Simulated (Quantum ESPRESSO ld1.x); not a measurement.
Values are calculated unless marked as measured or tabulated.
Co14+, configuration [Ne] 3s2 3p1 (the NIST ground configuration). Code: ld1.x of Quantum ESPRESSO 7.5. Model: scalar-relativistic Kohn-Sham, LDA (Slater exchange, Perdew-Wang correlation), spin-polarised, spherical densities, point nucleus; open shells are filled with parallel spins first.

Normalised radial functions P(r) = r R(r), r in bohr:

r,3s down,4s up,4s down
0.002096,0.0825,0.0494,0.0491
0.002363,0.0921,0.0551,0.0549
0.002686,0.1035,0.0619,0.0616
0.003028,0.1153,0.0690,0.0687
0.003414,0.1283,0.0768,0.0764
0.003849,0.1426,0.0853,0.0849
0.004375,0.1592,0.0953,0.0949
0.004933,0.1763,0.1056,0.1050
0.005562,0.1948,0.1166,0.1161
0.006271,0.2148,0.1286,0.1279
0.00707,0.2361,0.1413,0.1406
0.008036,0.2603,0.1558,0.1550
0.00906,0.2842,0.1701,0.1693
0.01022,0.3090,0.1849,0.1840
0.01152,0.3344,0.2001,0.1991
0.01309,0.3617,0.2164,0.2153
0.01476,0.3866,0.2313,0.2301
0.01664,0.4103,0.2453,0.2441
0.01876,0.4315,0.2580,0.2567
0.02116,0.4492,0.2684,0.2671
0.02404,0.4625,0.2762,0.2748
0.02711,0.4679,0.2792,0.2778
0.03057,0.4645,0.2769,0.2755
0.03446,0.4502,0.2680,0.2666
0.03917,0.4205,0.2497,0.2484
0.04416,0.3769,0.2230,0.2219
0.0498,0.3162,0.1860,0.1850
0.05614,0.2370,0.1378,0.1371
0.0633,0.1390,0.0783,0.0779
0.07195,0.0145,0.0029,0.0029
0.08112,-0.1181,-0.0771,-0.0768
0.09146,-0.2615,-0.1632,-0.1624
0.1031,-0.4085,-0.2507,-0.2495
0.1172,-0.5584,-0.3388,-0.3371
0.1321,-0.6799,-0.4081,-0.4061
0.149,-0.7687,-0.4554,-0.4532
0.168,-0.8104,-0.4716,-0.4693
0.1894,-0.7916,-0.4481,-0.4459
0.2153,-0.6931,-0.3723,-0.3705
0.2427,-0.5224,-0.2517,-0.2505
0.2737,-0.2793,-0.0877,-0.0872
0.3086,0.0230,0.1076,0.1071
0.3507,0.3842,0.3268,0.3253
0.3954,0.7251,0.5123,0.5100
0.4458,1.0299,0.6444,0.6415
0.5027,1.2621,0.6902,0.6875
0.5668,1.3929,0.6247,0.6233
0.6441,1.4047,0.4228,0.4243
0.7263,1.3009,0.1258,0.1308
0.8189,1.1104,-0.2330,-0.2248
0.9233,0.8708,-0.5921,-0.5822
1.049,0.6083,-0.8990,-0.8902
1.183,0.3926,-1.0581,-1.0527
1.334,0.2276,-1.0690,-1.0683
1.504,0.1171,-0.9477,-0.9515
1.696,0.0528,-0.7420,-0.7485
1.927,0.0192,-0.4975,-0.5044
2.173,0.0063,-0.2982,-0.3039
2.45,0.0017,-0.1550,-0.1588
2.763,0.0004,-0.0689,-0.0710
3.14,0.0001,-0.0240,-0.0249
3.54,0.0000,-0.0073,-0.0076
3.991,0.0000,-0.0018,-0.0019

3s down: eigenvalue -459.88 eV, 2 radial nodes at r = 0.0729, 0.306 bohr, <r> = 0.657 bohr, 90 % of the charge inside 0.956 bohr. 4s up (empty): eigenvalue -228.88 eV, 3 radial nodes at r = 0.0723, 0.289, 0.759 bohr, <r> = 1.27 bohr, 90 % of the charge inside 1.79 bohr. 4s down (empty): eigenvalue -227.61 eV, 3 radial nodes at r = 0.0723, 0.289, 0.760 bohr, <r> = 1.28 bohr, 90 % of the charge inside 1.80 bohr.

The run behind this took 0.66 s of wall time on one thread (processor not recorded).
